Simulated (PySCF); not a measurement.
BeCl2, charge -1, doublet, at a GFN2-xTB geometry (such geometries of metal compounds can be far from the true shape) (a state made from the parent by changing its charge; the spin is typed, not shown lowest).

Input for PySCF:
```python
from pyscf import gto, scf

mol = gto.Mole()
mol.atom = '''
    Be    0.63523935   -0.52375334    0.52873359
    Cl    1.12177449    0.35563755   -1.20848181
    Cl   -1.27124257   -0.23240147    1.08407390
'''
mol.basis = 'def2-svp'
mol.charge = -1
mol.spin = 1
mol.verbose = 4
mol.build()

mf = scf.UHF(mol)
mf = mf.density_fit(auxbasis='def2-universal-jkfit')
mf.kernel()
```

### Question
Estimate the <S^2> that DF-HF/def2-SVP run with PySCF returns for this input.

### Answer
0.752

### Question
What is the computed Mulliken (on the basis functions themselves) charges in atom order (DF-HF/def2-SVP)?

### Answer
Be1 0.09, Cl2 -0.55, Cl3 -0.55

### Question
Give the HOMO energy at the level DF-HF/def2-SVP.

### Answer
-1.79 eV

### Question
Estimate the nuclear repulsion energy that DF-HF/def2-SVP returns for this input.

### Answer
81.2970 Eh

### Question
Estimate the number of basis functions that DF-HF/def2-SVP returns for this input.

### Answer
45

These values belong to the state on which the SCF converged, which isn't shown to be the lowest.
